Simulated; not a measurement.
All-electron atom: Al2+ in [Ne] 3s1 (the NIST ground configuration).

Calculated with a radial shooting solver on a logarithmic mesh with Libxc functionals: non-relativistic Kohn-Sham, exchange-only LDA, spin-polarised, spherical densities, point nucleus; open shells are filled with parallel spins first.

Energy parts (eV):
part                  energy
total              -6517.820
kinetic             6517.820
electron-nucleus  -15417.514
Hartree             2819.997
exchange            -438.122

Orbitals (lengths in bohr, moments of r in powers of bohr; r(90%) holds 90 % of the orbital's charge):
[
 {"orbital": "1s up", "occ.": "1", "eigenvalue (eV)": "-1519.481", "r(90%)": "0.216"},
 {"orbital": "1s down", "occ.": "1", "eigenvalue (eV)": "-1519.336", "r(90%)": "0.216"},
 {"orbital": "2s up", "occ.": "1", "eigenvalue (eV)": "-125.7477", "r(90%)": "0.999"},
 {"orbital": "2s down", "occ.": "1", "eigenvalue (eV)": "-125.5056", "r(90%)": "0.996"},
 {"orbital": "2p up", "occ.": "3", "eigenvalue (eV)": "-88.4679", "r(90%)": "1.02"},
 {"orbital": "2p down", "occ.": "3", "eigenvalue (eV)": "-88.1966", "r(90%)": "1.02"},
 {"orbital": "3s up", "occ.": "1", "eigenvalue (eV)": "-23.7991", "r(90%)": "3.29"},
 {"orbital": "3s down", "occ.": "0", "eigenvalue (eV)": "-20.0797", "r(90%)": "3.36"},
 {"orbital": "3p up", "occ.": "0", "eigenvalue (eV)": "-17.3279", "r(90%)": "3.82"},
 {"orbital": "3p down", "occ.": "0", "eigenvalue (eV)": "-13.7229", "r(90%)": "4.11"},
 {"orbital": "3d up", "occ.": "0", "eigenvalue (eV)": "-9.5811", "r(90%)": "5.15"},
 {"orbital": "4s up", "occ.": "0", "eigenvalue (eV)": "-8.5114", "r(90%)": "7.28"},
 {"orbital": "4s down", "occ.": "0", "eigenvalue (eV)": "-7.3876", "r(90%)": "8.08"},
 {"orbital": "3d down", "occ.": "0", "eigenvalue (eV)": "-6.8845", "r(90%)": "6.64"},
 {"orbital": "4f up", "occ.": "0", "eigenvalue (eV)": "-3.8299", "r(90%)": "11.0"},
 {"orbital": "4f down", "occ.": "0", "eigenvalue (eV)": "-3.4166", "r(90%)": "12.9"}
]

The highest occupied level is 3s up at -23.799 eV. Spin moment in Bohr magnetons: 1. Virial ratio -V/T = 2.00000. The density falls to 0.001 e/bohr^3 at r = 3.38 bohr. Summed over all electrons, <r^2> = 9.343 bohr^2, which gives a Langevin (diamagnetic) susceptibility term of -7.4 x 10^-6 cm^3/mol. The spin density at the nucleus is 4.146 e/bohr^3 (1s 0.065, 2s -0.100, 3s 4.181), a Fermi contact field of 217 T. The electron density at the nucleus is 1391 e/bohr^3.

The run behind this took 2.1 s of wall time on one thread (processor not recorded).
